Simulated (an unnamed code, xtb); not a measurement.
Species: sum formula SiAsH₄, net charge 0, doublet state. It need not be the lowest isomer of its formula. SMILES: [SiH3][AsH]

Atoms: Si1, As2, H3, H4, H5, H6. Bonds: Si1-As2, Si1-H3, Si1-H4, Si1-H5, As2-H6.

Optimised bond lengths (Å) and angles (degrees) at several levels: GFN1-xTB with xtb; SVWN5/def2-TZVP with the unnamed code; PBE/def2-TZVP with the unnamed code; r2SCAN/def2-TZVP with the unnamed code; PBE0/def2-TZVP with the unnamed code; wB97X-V/def2-TZVP with the unnamed code; MP2/def2-TZVP with the unnamed code.

| coordinate | GFN1-xTB | SVWN5/def2-TZVP | PBE/def2-TZVP | r2SCAN/def2-TZVP | PBE0/def2-TZVP | wB97X-V/def2-TZVP | MP2/def2-TZVP |
|---|---|---|---|---|---|---|---|
| Si1-As2 | 2.277 | 2.335 | 2.375 | 2.359 | 2.360 | 2.354 | 2.369 |
| Si1-H3 | 1.459 | 1.495 | 1.495 | 1.485 | 1.486 | 1.484 | 1.478 |
| Si1-H4 | 1.460 | 1.499 | 1.498 | 1.487 | 1.488 | 1.485 | 1.479 |
| As2-H6 | 1.503 | 1.536 | 1.543 | 1.527 | 1.528 | 1.522 | 1.523 |
| As2-Si1-H3 | 111.9 | 109.5 | 109.2 | 109.2 | 109.0 | 109.1 | 108.7 |
| As2-Si1-H4 | 116.3 | 110.8 | 110.9 | 110.7 | 110.7 | 110.5 | 110.5 |
| H3-Si1-H4 | 103.8 | 108.8 | 108.7 | 108.9 | 108.9 | 109.0 | 109.0 |
| H4-Si1-H5 | 103.2 | 108.1 | 108.3 | 108.5 | 108.7 | 108.8 | 109.0 |
| Si1-As2-H6 | 91.8 | 89.2 | 89.6 | 90.0 | 90.3 | 90.9 | 90.6 |
